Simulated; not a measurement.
The numbers below are computed, except where a source is named.
The fermium ion Fm94+, configuration [He] 2s2 2p2.

Level of theory: Dirac Kohn-Sham, PBE, spin-unpolarised, spherical densities, finite nucleus; open shells fill j = l - 1/2 first; Fermi nuclear charge, rms radius 5.89 fm (estimated from 0.836 A^(1/3) + 0.57 fm) (a radial shooting solver on a logarithmic mesh with Libxc functionals).

Energy parts (eV):
part                       energy
total                  -478769.64
kinetic                 705779.91
electron-nucleus      -1196290.18
Hartree                  15790.50
exchange-correlation     -4049.87

Orbitals (lengths in bohr, moments of r in powers of bohr; <r^-3> diverges for s and p1/2):
[
 {"orbital": "1s1/2", "occ.": "2", "eigenvalue (eV)": "-154893.8", "<r^-3>": "-", "<1/r>": "143.7", "<r>": "0.01198", "<r^2>": "0.0002042"},
 {"orbital": "2s1/2", "occ.": "2", "eigenvalue (eV)": "-38818.14", "<r^-3>": "-", "<1/r>": "38.16", "<r>": "0.04821", "<r^2>": "0.002821"},
 {"orbital": "2p1/2", "occ.": "2", "eigenvalue (eV)": "-38337.72", "<r^-3>": "-", "<1/r>": "38.14", "<r>": "0.03829", "<r^2>": "0.001876"},
 {"orbital": "2p3/2", "occ.": "0", "eigenvalue (eV)": "-32083.00", "<r^-3>": "51960", "<1/r>": "25.94", "<r>": "0.04899", "<r^2>": "0.002911"}
]

The highest occupied level is 2p1/2 at -38338 eV. Summed over all electrons, <r^2> = 0.009803 bohr^2, which gives a Langevin (diamagnetic) susceptibility term of -0.00776 x 10^-6 cm^3/mol. For comparison, the ionisation energy in NIST's Atomic Spectra Database is 38400 eV (theoretical). In exact Kohn-Sham theory the highest level is minus the ionisation energy, but local and semilocal functionals leave it too shallow, through self-interaction and a potential that decays too fast; potentials with the right tail come closer. The electron density at the nucleus is 1.163e+07 e/bohr^3.

Beside tabulated values, note that spin-unpolarised runs miss the spin-polarisation part of the exchange energy of open shells.

Cost: the run behind this took 0.02 s of wall time on one thread (processor not recorded).
